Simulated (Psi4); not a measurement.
Here is a job for Psi4.
```
memory 2 GB

molecule mol {
0 2
  C     1.219304   -0.012559   -0.151920
  C    -0.050356    0.420887    0.136223
  H     1.396419   -1.020277   -0.484940
  H     2.071795    0.634233   -0.055479
  H    -0.172892    1.445064    0.467704
  C    -1.174911   -0.358483    0.031830
  H    -2.150568    0.024173    0.268577
  H    -1.108971   -1.382263   -0.292658
}

set basis def2-svp
set reference uks

energy('pbe')
print_variables()
```

Q: Estimate the number of basis functions that Psi4 with PBE/def2-SVP returns for this input.

A: 67

Q: What <S^2> does PBE/def2-SVP give?

A: 0.765

Q: Estimate the total energy that PBE/def2-SVP returns for this input.

A: -234.004312 Ry

These values belong to the state on which the SCF converged, which isn't shown to be the lowest.
